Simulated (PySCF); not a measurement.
Species: C6H7ClOSi.
Cartesian coordinates in Å at the GFN2-xTB level; atoms count from 1:
```xyz
16
C6H7ClOSi angstrom
C     -3.7571    2.0074   -0.2038
C     -3.0568    1.0317   -0.1808
C     -2.2720   -0.1718   -0.1580
O     -2.7416   -1.2682   -0.3693
C     -0.8304    0.0244    0.1493
Cl    -0.3107    1.6610    0.3619
C      0.0218   -0.9940    0.2615
Si     1.8672   -0.8333    0.6375
C      2.7259   -0.1643   -0.9178
H     -4.3485    2.8758   -0.2201
H     -0.4150   -1.9725    0.1085
H      2.3445   -2.1798    0.9709
H      2.0515    0.0704    1.7757
H      2.5371   -0.7997   -1.7790
H      2.3756    0.8347   -1.1614
H      3.8009   -0.1128   -0.7732
```

The calculation used TDDFT CAM-B3LYP/def2-SVPD, vertical, gas phase, core orbitals frozen in the response in PySCF 2.14.0, density-fitted response routines.

Frontier orbitals with the atoms that hold most of them (Löwdin shares over 4%, at most four atoms; ? is withheld):

```csv
orbital,ε (eV),atoms
LUMO+2,1.09,"Cl6 30%, Si8 15%, C5 11%, C1 8%"
LUMO+1,0.71,"C5 14%, Si8 13%, C1 11%, C7 10%"
LUMO,-1.76,?
HOMO,?,?
HOMO-1,-9.60,"O4 42%, Cl6 16%, C2 15%, C1 14%"
HOMO-2,-10.20,"C2 22%, C1 21%, O4 19%, C3 9%"
HOMO-3,-10.30,"C2 39%, C1 37%, O4 11%, C3 7%"
```

(1) Give the leading atoms of the LUMO.

(2) Which atoms hold the HOMO, and with what shares?

(3) What is the HOMO energy, and the HOMO–LUMO gap?

Results:

(1) O4 (bonded to C) 21%; C3 (bonded to 2 C and O) 20%; C7 (bonded to C, Si and H) 16%; C5 (bonded to 2 C and Cl) 11%. By element: carbon 48% or more, oxygen 21%.

(2) Cl6 (bonded to C) 29%; C7 (bonded to C, Si and H) 25%; C5 (bonded to 2 C and Cl) 24%; O4 (bonded to C) 7%. By element: carbon 49% or more, chlorine 29%, oxygen 7%.

(3) ε(HOMO) = -9.16 eV; the gap is 7.40 eV (0.2720 hartree).

Problem. How does S1 compare with the orbital gap of 7.40 eV?

Solution. S1 is at 3.64 eV (f = 0.0000), 3.76 eV below the gap, made of HOMO-1→LUMO (81%), HOMO-2→LUMO (12%). Its leading pair isn't HOMO and LUMO; the energies of that pair differ by 7.84 eV. Without the coupling terms of the response equations the lowest excitation would equal the gap.

Problem. One configuration dominates each of S1 and S3. Which, and how do the shares of the two leading atoms of either orbital change from the occupied to the empty one?

Solution. 
- S1 (3.64 eV, f 0.0000), HOMO-1→LUMO (81%): O4 42% → 21%, Cl6 16% → at most 12%, C3 at most 13% → 20%
- S3 (4.68 eV, f 0.169), HOMO→LUMO (81%): Cl6 29% → at most 12%, C7 25% → 16%, O4 7% → 21%, C3 at most 8% → 20%

One conformer stands for the species.

The TDDFT CAM-B3LYP/def2-SVPD run behind this (16 atoms in its input) needed 2.5 min on one thread of Arm Neoverse N1, with a peak memory of 1.2 GiB. The host was shared with other jobs.
